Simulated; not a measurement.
Computed with an electronic-structure code on PBE0-D4/def2-TZVP structures; ΔE is electronic, products minus reactants. CBS: MP2 limit from def2 TZ/QZ plus the TZ coupled-cluster correction, frozen cores. DFT in def2-TZVPP. B3LYP here is the variant with VWN-RPA as its local correlation; programs differ in this. def2 core potentials past Kr. For Sb outer-core shells are correlated without core-valence functions, which leaves a few kJ/mol of doubt a bond. One conformer a species, not always the lowest.

Reaction (formal exchange of groups at the Si–F bond): `F[SiH2][SbH2]` + `CCCS` → `SC[SiH2][SbH2]` + `CCF`

Question: Is it downhill or uphill in electronic energy at CCSD(T)/CBS, and by how much? (Estimate.)

Answer: The calculation gave: Uphill: ΔE = +165.4 kJ/mol.

Question: What do these levels give: B3LYP-D4, PBE, PBE0, B3LYP, SCS-MP2/def2-TZVPP, HF/def2-QZVPP? (An estimate is asked.)

Answer: the program gave: B3LYP-D4 157.4, PBE 148.4, PBE0 153.7, B3LYP 158.8, SCS-MP2/def2-TZVPP 168.1, HF/def2-QZVPP 169.3 kJ/mol.

Largest T1 diagnostic among the species: 0.013.

From PBE to PBE0 (25 % exact exchange), in def2-TZVPP and without D4, ΔE moves by +5.3 kJ/mol.

Wall-clock times of runs on species here (7 to 12 atoms): PBE0-D4/def2-TZVPP single point (4 runs), 1.6 to 4.1 s each; CCSD(T)/def2-TZVPP single point (4 runs), 9.5 s to 4.2 min each. They ran on 2 to 4 threads of Arm Neoverse V1 or Intel Xeon Platinum 8488C (where recorded). Some hosts were shared, and the program was a development build.
